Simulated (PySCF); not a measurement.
**Ce(HCS2)4 at several levels of theory**

Computed with PySCF 2.14.0 (density fitting, no spin-orbit coupling) at the geometry relaxed with TPSS:

```xyz
17
Ce(HCS2)4 (singlet)
Ce    0.0000    0.0000    0.0000
S     1.0617    0.4945    2.5772
S     2.3026    1.6809    0.0975
C     2.1780    1.5017    1.7728
H     2.8706    2.0845    2.4036
S    -2.3026   -0.0975    1.6809
S    -1.0617   -2.5772    0.4945
C    -2.1780   -1.7727    1.5017
H    -2.8706   -2.4035    2.0845
S     2.3026   -1.6809   -0.0975
S     1.0617   -0.4945   -2.5772
C     2.1780   -1.5017   -1.7728
H     2.8706   -2.0845   -2.4036
S    -1.0617    2.5772   -0.4945
S    -2.3026    0.0975   -1.6809
C    -2.1780    1.7727   -1.5017
H    -2.8706    2.4035   -2.0845
```

```
    level                                                          basis    state  HOMO (eV)  gap (eV)  charge on Ce1 (e)  population of f-type functions on Ce1 (polarisation alone where 4f lies in the core)  dipole about the centre of mass (D)  largest force component (eV/Å)
     TPSS  Ce lcecp-2-SVP with ECP46, S def2-SVP, C def2-SVP, H def2-SVP  singlet          –         –               1.02                                                                                  0.08                                 0.00                            0.01
CAM-B3LYP                                                       the same  singlet          –         –               1.06                                                                                  0.09                                 0.00                            0.72
    B3LYP                                                       the same  singlet          –         –               1.04                                                                                  0.08                                 0.00                            0.33
     BLYP                                                       the same  singlet          –         –               0.84                                                                                  0.08                                 0.00                            0.34
```

In the lcecp rows the 4f levels are missing from HOMO and gap, and the state counts the valence alone.

Charges are Mulliken's, which hang on the basis. The relaxation used the grid (50, 194), these runs (75, 302) or, all-electron (x2c bases, spin-free X2C Hamiltonian), (99, 590).

Problem. What does revPBE with Ce lcecp-2-SVP with ECP46, S def2-SVP, C def2-SVP, H def2-SVP give here?

Solution. state singlet, charge on Ce1 (e) 0.97, population of f-type functions on Ce1 (polarisation alone where 4f lies in the core) 0.08, dipole about the centre of mass (D) 0.00, largest force component (eV/Å) 0.14. Time: 49 s on 4 threads of Arm Neoverse N1 (shared host), from an already converged density.

No frequency check is given that shows the relaxed geometry to be a minimum.
